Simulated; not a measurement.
`B[CH2][SnH2][CH3]` + CH₃SH → `C[S][SnH2][CH3]` + `BC`  (ligand exchange at the Sn–C bond)

Isolated molecules relaxed with PBE0-D4/def2-TZVP; ΔE leaves out vibrations. CCSD(T)/CBS adds triple-zeta CCSD(T) − MP2 to the extrapolated MP2 energy (def2 sets, frozen cores). This one scheme is used for every species. DFT in def2-TZVPP. def2 core potentials past Kr. For Sn outer-core shells are correlated without core-valence functions, which leaves a few kJ/mol of doubt a bond. One conformer a species, not always the lowest.

| level | ΔE (kcal/mol) | difference from CCSD(T)/CBS |
| --- | --- | --- |
| r2SCAN-D4 | -10.9 | -0.9 |
| B2PLYP | -10.8 | -0.8 |
| PBE | -10.0 | 0.0 |
| PBE0 | -10.6 | -0.6 |
| MP2/def2-TZVPP | -9.1 | 0.9 |
| CCSD(T)/def2-TZVPP | -8.9 | 1.1 |
| HF/def2-QZVPP | -14.7 | -4.7 |
| MP2/def2-QZVPP | -9.7 | 0.3 |
| HF/CBS(def2) | -14.7 | -4.7 |
| CCSD/CBS(def2) | -10.6 | -0.6 |
| CCSD(T)/CBS | -10.0 | 0 |

Largest T1 diagnostic among the species: 0.012.

In def2-TZVPP, CCSD(T) changes the Hartree–Fock value by +5.7 kcal/mol (the triples alone add +0.6 kcal/mol) and MP2 changes it by +5.6 kcal/mol.

CCSD(T)/CBS has its own doubt, a few kJ/mol and more with outer-core shells, so smaller differences from it don't rank the levels.

Wall-clock times of runs on species here (6 to 13 atoms): PBE0-D4/def2-TZVPP single point (4 runs), 0.35 to 3.2 s each; CCSD(T)/def2-TZVPP single point (4 runs), 1.4 s to 4.3 min each. They ran on 2 to 4 threads of Arm Neoverse V1 or Intel Xeon 6975P-C (where recorded). Some hosts were shared, so the times are rough. The program was a development build.
